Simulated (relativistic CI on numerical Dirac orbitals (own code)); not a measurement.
Calculated at this level of theory: Dirac-Coulomb-Breit CI, KLI orbitals optimised for each configuration, a model potential for QED, unscaled Slater integrals (own radial code, finite nucleus).

Configurations in the expansion (outside the closed core [Ne]): 3s²3p⁶3d³, 3s²3p⁵3d⁴, 3s3p⁶3d⁴, 3s²3p⁶3d²4s, 3s²3p⁶3d²4p, 3s²3p⁶3d²4d, 3s²3p⁵3d³4s, 3s²3p⁶3d²4f, 3s²3p⁵3d³4p, 3s3p⁶3d³4s, 3s²3p⁶3d4s4p, 3s²3p⁶3d²5s, 3p⁶3d⁴4p, 3s3p⁶3d³4p, 3s²3p⁶3d²5p, 3s²3p⁶3d4p4d, 3s²3p⁶3d²5d, 3s²3p⁶3d²5f, 3s²3p⁶3d²5g, 3s²3p⁶3d²6s, 3s3p⁶3d²4s4p, 3p⁶3d⁵, 3p⁵3d⁶, 3p⁵3d⁵4s, 3s²3p⁶3d4s², 3s²3p⁶4s²4p, 3s²3p⁶4s²4d, 3p⁶3d⁴4s, 3p⁵3d⁴4s², 3s²3p⁶3d4s4d, 3s²3p⁶4s4p4d, 3s²3p⁶4s4d², 3s²3p⁵3d4s²4d, 3s²3p⁶3d4p², 3s²3p⁶4s4p², 3s²3p⁶4p³, 3s²3p⁶4p²4d, 3s²3p⁵3d4s4p², 3s²3p⁶3d4d², 3s²3p⁶4p4d², 3s²3p⁶4d³, 3s²3p⁵3d4s4d², 3s3p⁶3d²4s², 3s3p⁶3d4s²4p, 3s3p⁶3d4s²4d. Double excitations out of closed p, d and f shells are left out; levels of such configurations are missing from the list, as are those of other unlisted configurations, and high levels can miss mixing partners. These lack a partner that the ground configuration has and come out too high: 3s²3p⁵3d³4p.

At this charge energies of transitions that change n are usually good to better than 1 %, and those within a shell (Δn = 0) to a few per cent.

Outline of the computed level scheme of Pa LXXI. Lowest level of each configuration: 3s²3p⁶3d³ ²D3/2 at 0.000 eV; 3s²3p⁵3d⁴ ²P°3/2 at 380.106 eV.

Some strong electric-dipole decays among the lowest 45 levels: 3s²3p⁵3d⁴ ²D°3/2 → 3s²3p⁶3d³ ²D3/2 (3.8e+12 s⁻¹); 3s²3p⁵3d⁴ ²F°5/2 → 3s²3p⁶3d³ ²D3/2 (3.3e+12 s⁻¹); 3s²3p⁵3d⁴ ⁴D°1/2 → 3s²3p⁶3d³ ²D3/2 (2.8e+12 s⁻¹); 3s²3p⁵3d⁴ ⁴F°7/2 → 3s²3p⁶3d³ ⁴F5/2 (6.4e+10 s⁻¹); 3s²3p⁵3d⁴ ⁶D°7/2 → 3s²3p⁶3d³ ⁴F5/2 (2.6e+10 s⁻¹); 3s²3p⁵3d⁴ ²P°3/2 → 3s²3p⁶3d³ ²D3/2 (2.5e+10 s⁻¹); 3s²3p⁵3d⁴ ⁴F°9/2 → 3s²3p⁶3d³ ²H9/2 (1.9e+10 s⁻¹); 3s²3p⁵3d⁴ ⁴D°5/2 → 3s²3p⁶3d³ ⁴F5/2 (1.8e+10 s⁻¹).

LS names give the leading component of a level, which can be under half, so a name can repeat, a term be missing and a line seem to break the LS rules.

The calculation behind this took 8 s of wall time on one thread of Arm Neoverse N1. The host was shared, so the time is rough.
